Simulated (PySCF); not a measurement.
PySCF input file for C₃H₈OSi₂, SMILES [SiH3][C@H]1OC=C[SiH2]1, HF/def2-TZVP. Coordinates come from a B3LYP-D3(BJ)/def2-SVP optimisation. The structure was generated by enumeration; whether it is a known compound was not checked. One conformer was computed; it need not be the lowest.

```python
import numpy as np
from pyscf import gto, scf, dft, lo
from pyscf.data import radii
from pyscf.prop.polarizability import rks as pol

mol = gto.M(
    atom='''
    Si    2.06917776    0.29753158   -0.28054836
    C     0.34709331   -0.45301487   -0.55247727
    O     0.05089144   -1.27992696    0.61834475
    C    -1.06548521   -0.90637287    1.27724823
    C    -1.84806030    0.11116521    0.86107709
    Si   -1.09931500    0.81450478   -0.67922415
    H     2.42805174    1.11080263   -1.48023850
    H     2.02705222    1.17793215    0.92041244
    H     3.09124995   -0.76843291   -0.08008503
    H     0.36909861   -1.12633388   -1.42549807
    H    -1.23301309   -1.52851706    2.16288662
    H    -2.74695774    0.37952351    1.41602329
    H    -0.62830415    2.23045102   -0.60086673
    H    -1.89367427    0.68481647   -1.93766538
    ''',
    basis='def2-TZVP',
    charge=0,
    spin=0,
    max_memory=1600,
    verbose=4,
)
mf = scf.RHF(mol).density_fit(auxbasis='def2-universal-jkfit')
mf.conv_tol = 1e-10
mf.max_cycle = 100
mf.kernel()
mf.analyze()

dm = mf.make_rdm1()
dma, dmb = (dm[0], dm[1]) if dm.ndim == 3 else (dm / 2, dm / 2)
S, Zs, sl = mol.intor('int1e_ovlp'), mol.atom_charges(), mol.aoslice_by_atom()[:, 2:]
def atom_sum(d, blocks=sl):
    return np.array([d[p0:p1].sum() for p0, p1 in blocks])
pop = {'Mulliken': (atom_sum(np.diag(dma @ S)), atom_sum(np.diag(dmb @ S)))}
for name, c in (('lowdin', lo.orth_ao(mol, 'lowdin', pre_orth_ao=None)), ('meta_lowdin', lo.orth_ao(mol, 'meta_lowdin'))):
    c = S @ c
    pop[name] = (atom_sum(np.diag(c.T @ dma @ c)), atom_sum(np.diag(c.T @ dmb @ c)))
orbo = mf.mo_coeff[:, mf.mo_occ > 0]
c = S @ lo.vec_lowdin(lo.iao.iao(mol, orbo), S)
ref = lo.iao.reference_mol(mol).aoslice_by_atom()[:, 2:]
pop['IAO'] = (atom_sum(np.diag(c.T @ dma @ c), ref), atom_sum(np.diag(c.T @ dmb @ c), ref))
for name, (a, b) in pop.items():
    print(name, 'charges', (Zs - a - b).round(4), 'spin', (a - b).round(4))
PS, RS = (dma + dmb) @ S, (dma - dmb) @ S
mayer = np.array([[(PS[a:b, c:d] * PS[c:d, a:b].T + RS[a:b, c:d] * RS[c:d, a:b].T).sum() for c, d in sl] for a, b in sl])
c = S @ lo.orth_ao(mol, 'lowdin', pre_orth_ao=None)
wa, wb = c.T @ dma @ c, c.T @ dmb @ c
wiberg = np.array([[2 * (wa[a:b, e:f]**2 + wb[a:b, e:f]**2).sum() for e, f in sl] for a, b in sl])
for i in range(mol.natm):
    for j in range(i):
        if max(mayer[i, j], wiberg[i, j]) > 0.1:
            print(f'bond order {mol.atom_symbol(j)}{j + 1}-{mol.atom_symbol(i)}{i + 1}: Mayer {mayer[i, j]:.3f}, Wiberg (Lowdin) {wiberg[i, j]:.3f}')
# multipoles about the centre of nuclear charge
Zn = np.array([gto.charge(mol.atom_pure_symbol(i)) for i in range(mol.natm)])
O = Zn @ mol.atom_coords() / Zn.sum()
R = mol.atom_coords() - O
with mol.with_common_orig(O):
    r, rr = mol.intor('int1e_r'), mol.intor('int1e_rr').reshape(3, 3, mol.nao, mol.nao)
dip = (Zs @ R - np.einsum('xij,ij->x', r, dma + dmb)) * 2.541746473
q2 = np.einsum('a,ax,ay->xy', Zs, R, R) - np.einsum('xyij,ij->xy', rr, dma + dmb)
quad = (1.5 * q2 - 0.5 * np.trace(q2) * np.eye(3)) * 1.3450342
print('dipole / D', dip.round(4), 'traceless quadrupole (Buckingham) / D A', quad.round(4))
# charges fitted to the electrostatic potential on shells of 1.4 to 2.0 van der Waals radii
rv = radii.VDW[Zn]
leb = dft.LebedevGrid.MakeAngularGrid(50)[:, :3]
pts = np.vstack([p for s in (1.4, 1.6, 1.8, 2.0) for i in range(mol.natm) for p in [mol.atom_coord(i) + s * rv[i] * leb]
                 for p in [p[(np.linalg.norm(p[:, None] - mol.atom_coords(), axis=2) >= s * rv - 1e-6).all(1)]]])
A = 1 / np.linalg.norm(pts[:, None] - mol.atom_coords(), axis=2)
V = A @ Zs - np.hstack([np.einsum('gij,ij->g', mol.intor('int1e_grids', grids=p), dma + dmb) for p in np.array_split(pts, 40)])
n = mol.natm
esp = np.linalg.solve(np.block([[A.T @ A, np.ones((n, 1))], [np.ones((1, n)), np.zeros((1, 1))]]), np.r_[A.T @ V, mol.charge])[:n]
print('ESP charges', esp.round(4))
p = pol.Polarizability(mf)
p.max_cycle_cphf = 60
try:
    alpha = p.polarizability()
except RuntimeError as err:
    print('polarisability failed:', err)
```

Log of the run:

```
[...]
MO #230 energy= 6.76729321257209   occ= 0
MO #231 energy= 6.79914952000615   occ= 0
MO #232 energy= 6.83885259875122   occ= 0
MO #233 energy= 7.0718333048598    occ= 0
MO #234 energy= 7.11317049082005   occ= 0
MO #235 energy= 7.16491380710582   occ= 0
MO #236 energy= 7.21513340727785   occ= 0
MO #237 energy= 7.2994502140043    occ= 0
MO #238 energy= 7.36758910956502   occ= 0
MO #239 energy= 7.66252308638362   occ= 0
MO #240 energy= 7.77964512869895   occ= 0
MO #241 energy= 11.6673383694892   occ= 0
MO #242 energy= 12.0851309198434   occ= 0
MO #243 energy= 23.2469292117454   occ= 0
MO #244 energy= 23.3578361847582   occ= 0
MO #245 energy= 23.825728530804    occ= 0
MO #246 energy= 45.6665356097228   occ= 0
 ** Mulliken pop on meta-lowdin orthogonal AOs  **
 ** Mulliken pop  **
pop of  0 Si 1s           2.00000
pop of  0 Si 2s           1.99991
pop of  0 Si 3s           1.01705
pop of  0 Si 4s           0.00295
pop of  0 Si 5s           0.00005
pop of  0 Si 2px          1.99999
pop of  0 Si 2py          1.99999
pop of  0 Si 2pz          1.99999
pop of  0 Si 3px          0.68886
pop of  0 Si 3py          0.75888
pop of  0 Si 3pz          0.78607
pop of  0 Si 4px          0.00864
pop of  0 Si 4py          0.00928
pop of  0 Si 4pz          0.00907
pop of  0 Si 5px          0.00079
pop of  0 Si 5py          0.00048
pop of  0 Si 5pz          0.00030
pop of  0 Si 6px          0.00001
pop of  0 Si 6py          0.00000
pop of  0 Si 6pz          0.00000
pop of  0 Si 3dxy         0.01027
pop of  0 Si 3dyz         0.01386
pop of  0 Si 3dz^2        0.00953
pop of  0 Si 3dxz         0.00167
pop of  0 Si 3dx2-y2      0.00499
pop of  0 Si 4dxy         0.00280
pop of  0 Si 4dyz         0.00239
pop of  0 Si 4dz^2        0.00147
pop of  0 Si 4dxz         0.00090
pop of  0 Si 4dx2-y2      0.00101
pop of  0 Si 4f-3         0.00054
pop of  0 Si 4f-2         0.00036
pop of  0 Si 4f-1         0.00125
pop of  0 Si 4f+0         0.00005
pop of  0 Si 4f+1         0.00018
pop of  0 Si 4f+2         0.00019
pop of  0 Si 4f+3         0.00033
pop of  1 C 1s            1.99999
pop of  1 C 2s            1.09727
pop of  1 C 3s            0.00161
pop of  1 C 4s            0.00385
pop of  1 C 5s            0.00030
pop of  1 C 2px           1.26356
pop of  1 C 2py           1.07850
pop of  1 C 2pz           0.87268
pop of  1 C 3px           0.00176
pop of  1 C 3py           0.00221
pop of  1 C 3pz           0.00220
pop of  1 C 4px           0.00353
pop of  1 C 4py           0.00193
pop of  1 C 4pz           0.00072
pop of  1 C 3dxy          0.00324
pop of  1 C 3dyz          0.00285
pop of  1 C 3dz^2         0.00486
pop of  1 C 3dxz          0.00135
pop of  1 C 3dx2-y2       0.00132
pop of  1 C 4dxy          0.00028
pop of  1 C 4dyz          0.00067
pop of  1 C 4dz^2         0.00019
pop of  1 C 4dxz          0.00019
pop of  1 C 4dx2-y2       0.00068
pop of  1 C 4f-3          0.00052
pop of  1 C 4f-2          0.00018
pop of  1 C 4f-1          0.00108
pop of  1 C 4f+0          0.00011
pop of  1 C 4f+1          0.00015
pop of  1 C 4f+2          0.00011
pop of  1 C 4f+3          0.00022
pop of  2 O 1s            1.99999
pop of  2 O 2s            1.61200
pop of  2 O 3s            0.00436
pop of  2 O 4s            0.00066
pop of  2 O 5s            0.00003
pop of  2 O 2px           1.56576
pop of  2 O 2py           1.72240
pop of  2 O 2pz           1.48247
pop of  2 O 3px           0.00430
pop of  2 O 3py           0.00430
pop of  2 O 3pz           0.00533
pop of  2 O 4px           0.00106
pop of  2 O 4py           0.00137
pop of  2 O 4pz           0.00100
pop of  2 O 3dxy          0.00253
pop of  2 O 3dyz          0.00297
pop of  2 O 3dz^2         0.00077
pop of  2 O 3dxz          0.00185
pop of  2 O 3dx2-y2       0.00276
pop of  2 O 4dxy          0.00019
pop of  2 O 4dyz          0.00012
pop of  2 O 4dz^2         0.00010
pop of  2 O 4dxz          0.00012
pop of  2 O 4dx2-y2       0.00009
pop of  2 O 4f-3          0.00007
pop of  2 O 4f-2          0.00019
pop of  2 O 4f-1          0.00010
pop of  2 O 4f+0          0.00012
pop of  2 O 4f+1          0.00014
pop of  2 O 4f+2          0.00026
pop of  2 O 4f+3          0.00006
pop of  3 C 1s            1.99999
pop of  3 C 2s            0.96074
pop of  3 C 3s            0.00479
pop of  3 C 4s            0.00083
pop of  3 C 5s            0.00022
pop of  3 C 2px           0.83215
pop of  3 C 2py           0.98737
pop of  3 C 2pz           0.96436
pop of  3 C 3px           0.00803
pop of  3 C 3py           0.00563
pop of  3 C 3pz           0.00372
pop of  3 C 4px           0.00041
pop of  3 C 4py           0.00063
pop of  3 C 4pz           0.00071
pop of  3 C 3dxy          0.00262
pop of  3 C 3dyz          0.00371
pop of  3 C 3dz^2         0.00227
pop of  3 C 3dxz          0.00411
pop of  3 C 3dx2-y2       0.00551
pop of  3 C 4dxy          0.00041
pop of  3 C 4dyz          0.00039
pop of  3 C 4dz^2         0.00028
pop of  3 C 4dxz          0.00009
pop of  3 C 4dx2-y2       0.00024
pop of  3 C 4f-3          0.00026
pop of  3 C 4f-2          0.00052
pop of  3 C 4f-1          0.00060
pop of  3 C 4f+0          0.00029
pop of  3 C 4f+1          0.00029
pop of  3 C 4f+2          0.00044
pop of  3 C 4f+3          0.00047
pop of  4 C 1s            1.99999
pop of  4 C 2s            1.05280
pop of  4 C 3s            0.00240
pop of  4 C 4s            0.00218
pop of  4 C 5s            0.00021
pop of  4 C 2px           1.11920
pop of  4 C 2py           1.12150
pop of  4 C 2pz           1.17744
pop of  4 C 3px           0.00555
pop of  4 C 3py           0.00726
pop of  4 C 3pz           0.00597
pop of  4 C 4px           0.00081
pop of  4 C 4py           0.00076
pop of  4 C 4pz           0.00152
pop of  4 C 3dxy          0.00243
pop of  4 C 3dyz          0.00188
pop of  4 C 3dz^2         0.00140
pop of  4 C 3dxz          0.00254
pop of  4 C 3dx2-y2       0.00190
pop of  4 C 4dxy          0.00024
pop of  4 C 4dyz          0.00042
pop of  4 C 4dz^2         0.00030
pop of  4 C 4dxz          0.00031
pop of  4 C 4dx2-y2       0.00023
pop of  4 C 4f-3          0.00026
pop of  4 C 4f-2          0.00066
pop of  4 C 4f-1          0.00052
pop of  4 C 4f+0          0.00036
pop of  4 C 4f+1          0.00022
pop of  4 C 4f+2          0.00033
pop of  4 C 4f+3          0.00035
pop of  5 Si 1s           2.00000
pop of  5 Si 2s           1.99991
pop of  5 Si 3s           0.98932
pop of  5 Si 4s           0.00285
pop of  5 Si 5s           0.00006
pop of  5 Si 2px          1.99999
pop of  5 Si 2py          1.99999
pop of  5 Si 2pz          1.99999
pop of  5 Si 3px          0.67276
pop of  5 Si 3py          0.75360
pop of  5 Si 3pz          0.74188
pop of  5 Si 4px          0.00686
pop of  5 Si 4py          0.00840
pop of  5 Si 4pz          0.00780
pop of  5 Si 5px          0.00059
pop of  5 Si 5py          0.00051
pop of  5 Si 5pz          0.00066
pop of  5 Si 6px          0.00001
pop of  5 Si 6py          0.00001
pop of  5 Si 6pz          0.00001
pop of  5 Si 3dxy         0.01083
pop of  5 Si 3dyz         0.00327
pop of  5 Si 3dz^2        0.01359
pop of  5 Si 3dxz         0.00914
pop of  5 Si 3dx2-y2      0.00562
pop of  5 Si 4dxy         0.00170
pop of  5 Si 4dyz         0.00040
pop of  5 Si 4dz^2        0.00210
pop of  5 Si 4dxz         0.00250
pop of  5 Si 4dx2-y2      0.00221
pop of  5 Si 4f-3         0.00042
pop of  5 Si 4f-2         0.00021
pop of  5 Si 4f-1         0.00039
pop of  5 Si 4f+0         0.00022
pop of  5 Si 4f+1         0.00129
pop of  5 Si 4f+2         0.00022
pop of  5 Si 4f+3         0.00046
pop of  6 H 1s            1.13444
pop of  6 H 2s            0.00265
pop of  6 H 3s            0.00105
pop of  6 H 2px           0.00038
pop of  6 H 2py           0.00163
pop of  6 H 2pz           0.00337
pop of  7 H 1s            1.12772
pop of  7 H 2s            0.00289
pop of  7 H 3s            0.00091
pop of  7 H 2px           0.00008
pop of  7 H 2py           0.00183
pop of  7 H 2pz           0.00348
pop of  8 H 1s            1.12400
pop of  8 H 2s            0.00310
pop of  8 H 3s            0.00085
pop of  8 H 2px           0.00234
pop of  8 H 2py           0.00277
pop of  8 H 2pz           0.00019
pop of  9 H 1s            0.87783
pop of  9 H 2s            0.00451
pop of  9 H 3s            0.00203
pop of  9 H 2px           0.00015
pop of  9 H 2py           0.00068
pop of  9 H 2pz           0.00073
pop of  10 H 1s           0.86647
pop of  10 H 2s           0.00779
pop of  10 H 3s           0.00268
pop of  10 H 2px          0.00027
pop of  10 H 2py          0.00059
pop of  10 H 2pz          0.00107
pop of  11 H 1s           0.86955
pop of  11 H 2s           0.00499
pop of  11 H 3s           0.00199
pop of  11 H 2px          0.00083
pop of  11 H 2py          0.00018
pop of  11 H 2pz          0.00034
pop of  12 H 1s           1.14242
pop of  12 H 2s           0.00298
pop of  12 H 3s           0.00143
pop of  12 H 2px          0.00053
pop of  12 H 2py          0.00481
pop of  12 H 2pz          0.00012
pop of  13 H 1s           1.13800
pop of  13 H 2s           0.00299
pop of  13 H 3s           0.00137
pop of  13 H 2px          0.00166
pop of  13 H 2py          0.00014
pop of  13 H 2pz          0.00366
 [note: PySCF takes these on meta-Lowdin orbitals]
 ** Mulliken atomic charges  **
charge of    0Si =      0.66585
charge of    1C =     -0.34812
charge of    2O =     -0.41744
charge of    3C =      0.20792
charge of    4C =     -0.51196
charge of    5Si =      0.76024
charge of    6H =     -0.14353
charge of    7H =     -0.13690
charge of    8H =     -0.13325
charge of    9H =      0.11406
charge of   10H =      0.12113
charge of   11H =      0.12213
charge of   12H =     -0.15230
charge of   13H =     -0.14782
Dipole moment(X, Y, Z, Debye): -0.56876,  0.01330, -0.13414
Mulliken charges [ 0.3279 -0.2303 -0.3662  0.1251 -0.4412  0.4665 -0.0568 -0.0489 -0.0493
  0.1149  0.1353  0.1321 -0.0513 -0.0578] spin [0. 0. 0. 0. 0. 0. 0. 0. 0. 0. 0. 0. 0. 0.]
lowdin charges [ 0.3289 -0.4557  0.169  -0.2257 -0.3308  0.365  -0.0519 -0.0485 -0.0524
  0.1361  0.1332  0.1305 -0.0462 -0.0514] spin [0. 0. 0. 0. 0. 0. 0. 0. 0. 0. 0. 0. 0. 0.]
meta_lowdin charges [ 0.6658 -0.3481 -0.4174  0.2079 -0.512   0.7602 -0.1435 -0.1369 -0.1333
  0.1141  0.1211  0.1221 -0.1523 -0.1478] spin [0. 0. 0. 0. 0. 0. 0. 0. 0. 0. 0. 0. 0. 0.]
IAO charges [ 0.8225 -0.4783 -0.4191  0.1823 -0.5982  0.9319 -0.1806 -0.1718 -0.167
  0.1426  0.1527  0.1516 -0.1865 -0.1822] spin [0. 0. 0. 0. 0. 0. 0. 0. 0. 0. 0. 0. 0. 0.]
bond order Si1-C2: Mayer 0.960, Wiberg (Lowdin) 1.115
bond order Si1-O3: Mayer 0.015, Wiberg (Lowdin) 0.120
bond order C2-O3: Mayer 0.801, Wiberg (Lowdin) 1.275
bond order C2-C4: Mayer 0.004, Wiberg (Lowdin) 0.191
bond order O3-C4: Mayer 1.084, Wiberg (Lowdin) 1.633
bond order C2-C5: Mayer -0.009, Wiberg (Lowdin) 0.119
bond order O3-C5: Mayer 0.003, Wiberg (Lowdin) 0.175
bond order C4-C5: Mayer 1.838, Wiberg (Lowdin) 2.017
bond order Si1-Si6: Mayer 0.029, Wiberg (Lowdin) 0.152
bond order C2-Si6: Mayer 0.932, Wiberg (Lowdin) 1.011
bond order O3-Si6: Mayer 0.010, Wiberg (Lowdin) 0.107
bond order C4-Si6: Mayer 0.063, Wiberg (Lowdin) 0.312
bond order C5-Si6: Mayer 0.979, Wiberg (Lowdin) 1.130
bond order Si1-H7: Mayer 0.968, Wiberg (Lowdin) 0.951
bond order Si1-H8: Mayer 0.966, Wiberg (Lowdin) 0.953
bond order Si1-H9: Mayer 0.976, Wiberg (Lowdin) 0.957
bond order C2-H10: Mayer 0.944, Wiberg (Lowdin) 0.849
bond order C4-H11: Mayer 0.971, Wiberg (Lowdin) 0.865
bond order C4-H12: Mayer 0.004, Wiberg (Lowdin) 0.118
bond order C5-H12: Mayer 0.958, Wiberg (Lowdin) 0.864
bond order Si6-H13: Mayer 0.973, Wiberg (Lowdin) 0.925
bond order Si6-H14: Mayer 0.976, Wiberg (Lowdin) 0.933
dipole / D [-0.5688  0.0133 -0.1341] traceless quadrupole (Buckingham) / D A [[-0.0414  0.166  -3.9993]
 [ 0.166  -2.9705 -0.5697]
 [-3.9993 -0.5697  3.0118]]
ESP charges [ 0.2865 -0.2174 -0.2577  0.1065 -0.5937  0.6678 -0.0934 -0.0551 -0.0656
  0.1516  0.1619  0.212  -0.1456 -0.1578]
Isotropic polarizability 82.2943070918
Polarizability anisotropy 11.9425443342
 [note: both in bohr^3. PySCF takes this anisotropy from the diagonal elements alone (xx 90.26, yy 78.21, zz 78.42), so it depends on the axes; the off-diagonal ones (xy -5.44, xz -2.56, yz -8.79) make the true, rotation-invariant anisotropy considerably larger]
```

The run converged.

Cost: around 60 core-seconds (rough).
